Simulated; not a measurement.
A nudged elastic band was laid between two geometries of CH5AlBN (9 atoms, charge 0, multiplicity 1).

All numbers below come from an electronic-structure code, RKS PBE0-D4/def2-SVP.

- movable images: 7
- climbing image: yes
- spring: 5.0 eV/Å²
- optimiser: quadratic models (default)
- start path: IDPP
- force threshold: 0.05 eV/Å
- iteration limit: 59
- end points: relaxed

Initial state:

```xyz
9
Properties=species:S:1:pos:R:3
B -0.949 1.763 -1.321
Al -0.111 0.204 -0.190
C 0.674 -1.485 0.411
N 0.428 -0.382 1.359
H -0.259 2.587 -1.877
H -2.142 1.854 -1.493
H 0.066 -2.397 0.541
H 1.729 -1.742 0.210
H 0.654 -0.449 2.342
```

Final state:

```xyz
9
Properties=species:S:1:pos:R:3
B -0.946 1.763 -1.323
Al -0.114 0.204 -0.190
C 0.667 -1.487 0.413
N 0.434 -0.379 1.358
H -2.142 1.870 -1.476
H -0.253 2.573 -1.896
H 0.054 -2.396 0.552
H 1.719 -1.752 0.206
H 0.671 -0.442 2.339
```

What changes between the two ends?

No bond is made or broken. The dihedral H5–B1–Al2–N4 goes from 92 to -91°. The two ends are copies of one structure, up to a mirror image or an exchange of like atoms.

Give the energies along the band, and the barrier.

The forces met the threshold. The highest image is number 4 of 0 to 8, 0.091 eV above the ends, which have the same energy within 2 meV. A vibrational analysis at the climbing image gives one clearly imaginary mode, 182i cm⁻¹: a first-order saddle point.

| image | path coordinate (Å) | energy (eV) | dihedral H5–B1–Al2–N4 (°) |
| --- | --- | --- | --- |
| 0 | 0.00 | 0.000 | 92 |
| 1 | 0.51 | 0.008 | 71 |
| 2 | 1.02 | 0.037 | 47 |
| 3 | 1.53 | 0.074 | 24 |
| 4 | 2.04 | 0.091 | 0 |
| 5 | 2.54 | 0.074 | -23 |
| 6 | 3.04 | 0.038 | -47 |
| 7 | 3.54 | 0.008 | -69 |
| 8 | 4.04 | 0.000 | -91 |

What is the geometry of the highest image?


```xyz
9
Properties=species:S:1:pos:R:3
B -0.806 1.806 -1.382
Al -0.136 0.151 -0.232
C 0.287 -1.576 0.552
N 0.780 -0.312 1.173
H -0.525 2.938 -1.060
H -1.483 1.675 -2.375
H -0.436 -2.157 1.151
H 1.063 -2.247 0.143
H 1.343 -0.324 2.013
```

What are the harmonic wavenumbers there?

182i, 140, 141, 461, 476, 567, 651, 723, 810, 823, 998, 1039, 1114, 1134, 1179, 1476, 2580, 2682, 3032, 3095, 3635 cm⁻¹.

Time of the run: 2.6 min on 1 CPU thread of a shared host.
